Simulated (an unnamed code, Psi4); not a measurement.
Relaxed torsion scan: SMILES O=C(O)C(=O)O (C2H2O4). Scanned: dihedral O1–C2–C4–O5; all other coordinates were relaxed at B3LYP-D3(BJ)/def2-SVP. Points at φ and −φ are mirror images.

Atom numbering (GFN2-xTB optimised geometry, Å):
```
8

O     -1.0107     0.8484    -1.1535
C     -0.7307     0.2481    -0.0078
O     -1.5016     0.1011     0.8968
C      0.7328    -0.2419     0.0106
O      1.0053    -0.8650     1.1459
O      1.5100    -0.0760    -0.8854
H     -1.9310     1.1610    -1.1720
H      1.9262    -1.1756     1.1654
```

Levels of theory: PBE0/def2-TZVP // B3LYP-D3(BJ)/def2-SVP (Psi4); PBE/def2-TZVP // B3LYP-D3(BJ)/def2-SVP (Psi4); M06-2X/def2-TZVP // B3LYP-D3(BJ)/def2-SVP (Psi4); CCSD(T)/cc-pVTZ = CCSD(T) on RHF/cc-pVTZ, frozen core // B3LYP-D3(BJ)/def2-SVP run with the unnamed code.

Cost and agreement with CCSD(T)/cc-pVTZ over the 12 points of the scan, with CCSD(T)/cc-pVTZ as yardstick. Costs are rough ratios of core time within Psi4 on shared cores, each with its mean field (Kohn-Sham runs search longer for lower solutions than correlated ones do); the miss is the largest difference from CCSD(T) of the profile after the mean shift, in eV.

### Question
Which is the cheapest of these levels that stays within 0.0095 eV of CCSD(T)/cc-pVTZ?

### Answer
M06-2X/def2-TZVP.

### Question
Which of them comes closest to CCSD(T)/cc-pVTZ within 2 times the cost of the cheapest?

### Answer
PBE0/def2-TZVP, 0.011 eV off at most.

```csv
level,relative cost,largest difference
PBE0/def2-TZVP,1,0.011
PBE/def2-TZVP,1,0.020
M06-2X/def2-TZVP,5,0.008
```

Costs within a factor of two of each other count as equal.
